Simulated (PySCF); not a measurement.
One of the candidates below gave these computed data.

All candidates are C4H8Cl2OSi.

| technique | computed result |
| --- | --- |
| UV, first state | lowest singlet excitation: 6.50 eV (191 nm, f = 0.027) [TDDFT PBE0/def2-SVPD] |
| NMR, other nuclei | isotropic shieldings of nuclei other than C and H, by class: 281 (1 O), 370 (1 Si), 913 (1 Cl), 943 (1 Cl) ppm [GIAO PBE0/pcSseg-1] |
| 1H NMR | chemical shifts (computed TMS as zero) by class: 6.42 (1 H), 5.46 (1 H), 5.41 (1 H), 5.32 (1 H), 4.98 (1 H), 4.97 (1 H), 3.16 (1 H), 2.89 (1 H) ppm [GIAO PBE0/pcSseg-1] |
| Dipole | 0.70 D [PBE0/def2-SVPD] |
| 13C NMR | chemical shifts (computed TMS as zero) by class: 147.3 (1 C), 121.2 (1 C), 71.4 (1 C), 37.7 (1 C) ppm [GIAO PBE0/pcSseg-1] |
| Triplet | lowest triplet excitation (Tamm–Dancoff): 4.44 eV [TDA PBE0/def2-SVPD] |
| UV, strongest line | among the 8 lowest singlet transitions: S7 at 7.48 eV (166 nm, f = 0.176) [TDDFT PBE0/def2-SVPD] |
| Rotational structure | rotational constants A, B, C: 1.116, 0.828, 0.515 GHz [GFN2-xTB] |
| Polarisability | 103.4 au [PBE0/def2-SVPD] |

The electronic properties come from PySCF, for the isolated species, density fitting. Levels stand in brackets. Isolated species at its GFN2-xTB geometry (one conformer only). NMR values are class means; diastereotopic atoms form classes of their own.

Task: Which candidate is it?
A. `C=CO[SiH](CCl)CCl`
B. `O=C(CCCl)[SiH2]CCl`
C. `C=CCO[Si@H](Cl)CCl`
D. `C=CO[Si@@H](Cl)CCCl`

Result: C. It is `C=CCO[Si@H](Cl)CCl`. Numbering: `[CH2:1]=[CH:2][CH2:3][O:4][Si@H:5]([Cl:6])[CH2:7][Cl:8]`. Its formula, C4H8Cl2OSi, gives 1 degree of unsaturation: 0 rings and 1 π bond in the structure found. 4 carbons fall into 4 classes; from least to most shielded: alkene CH carbon [C2] (147.3 ppm), terminal =CH2 carbon [C1] (121.2 ppm), sp3 carbon bound to oxygen [C3] (71.4 ppm), sp3 C–Cl carbon [C7] (37.7 ppm). Hydrogen classes from least to most shielded: 1 H on an alkene CH carbon, C2 (6.42 ppm), 1 H on a terminal =CH2 carbon, C1 (5.46 ppm), 1 H on a terminal =CH2 carbon, C1 (5.41 ppm), 1 H on a chlorine-bound silicon, Si5 (5.32 ppm), 1 H on an sp3 carbon bound to oxygen, C3 (4.98 ppm), 1 H on an sp3 carbon bound to oxygen, C3 (4.97 ppm), 1 H on an sp3 C–Cl carbon, C7 (3.16 ppm), 1 H on an sp3 C–Cl carbon, C7 (2.89 ppm). The other shieldings belong to: 281 ppm, silyl ether oxygen [O4]; 370 ppm, chlorine-bound silicon [Si5]; 913 ppm, silicon-bound chlorine [Cl6]; 943 ppm, alkyl chlorine [Cl8]. The optimised geometry has point group C1 and is an asymmetric top.

The others, at the same levels:
- `C=CO[Si@@H](Cl)CCCl` fails: its computed 13C shifts are 154.1 (1 C), 99.6 (1 C), 45.2 (1 C), 28.6 (1 C) ppm, 1H shifts are 6.58 (1 H), 5.58 (1 H), 4.64 (1 H), 4.62 (1 H), 3.61 (1 H), 3.41 (1 H), 1.63 (1 H), 1.50 (1 H) ppm and strongest line among the 8 lowest singlet transitions is S6 at 7.25 eV (171 nm, f = 0.151) (against S7 at 7.48 eV).
- `O=C(CCCl)[SiH2]CCl` fails: its computed 13C shifts are 242.7 (1 C), 59.0 (1 C), 45.2 (1 C), 30.8 (1 C) ppm, 1H shifts are 4.21 (2 H), 3.76 (2 H), 3.37 (2 H), 3.36 (2 H) ppm and rotational constant A is 1.530 GHz (against 1.116 GHz).
- `C=CO[SiH](CCl)CCl` fails: it has 3 carbon classes against 4; its computed 13C shifts are 156.1 (1 C), 96.5 (1 C), 29.1 (2 C) ppm, 1H shifts are 6.64 (1 H), 5.05 (1 H), 4.48 (1 H), 4.43 (1 H), 3.26 (2 H), 3.13 (2 H) ppm and lowest singlet excitation is 6.13 eV (202 nm, f = 0.021) (against 6.50 eV).

Each candidate is one conformer, not necessarily the lowest. The conformers computed, where there is a choice (atom-mapped SMILES and torsion angles):
- `[CH2:1]=[CH:2][CH2:3][O:4][Si@H:5]([Cl:6])[CH2:7][Cl:8]`: C1–C2–C3–O4 139°, C2–C3–O4–Si5 -153°, C3–O4–Si5–Cl6 175°, O4–Si5–C7–Cl8 -69°
- `[CH2:1]=[CH:2][O:3][Si@@H:4]([Cl:5])[CH2:6][CH2:7][Cl:8]`: C1–C2–O3–Si4 2°, C2–O3–Si4–Cl5 61°, O3–Si4–C6–C7 -172°, Si4–C6–C7–Cl8 -179°
- `[O:1]=[C:2]([CH2:3][CH2:4][Cl:5])[SiH2:6][CH2:7][Cl:8]`: O1–C2–C3–C4 -2°, C2–C3–C4–Cl5 -179°, O1–C2–Si6–C7 -158°, C2–Si6–C7–Cl8 59°
- `[CH2:1]=[CH:2][O:3][SiH:4]([CH2:5][Cl:6])[CH2:7][Cl:8]`: C1–C2–O3–Si4 -4°, C2–O3–Si4–C5 178°, O3–Si4–C5–Cl6 61°, O3–Si4–C7–Cl8 179°

Time and hardware: 8 timed runs behind this (inputs of 16 atoms) took 54 s to 2.1 min of wall time each (median 86 s), on one thread of Arm Neoverse N1 or Arm Neoverse V1. Among them: PBE0/pcSseg-1 NMR shielding (4 runs), 54 to 77 s each; TDDFT PBE0/def2-SVPD (3 runs), 1.8 to 2.1 min each. Each time covers all that its run computed. The hosts were shared, so the times are rough.
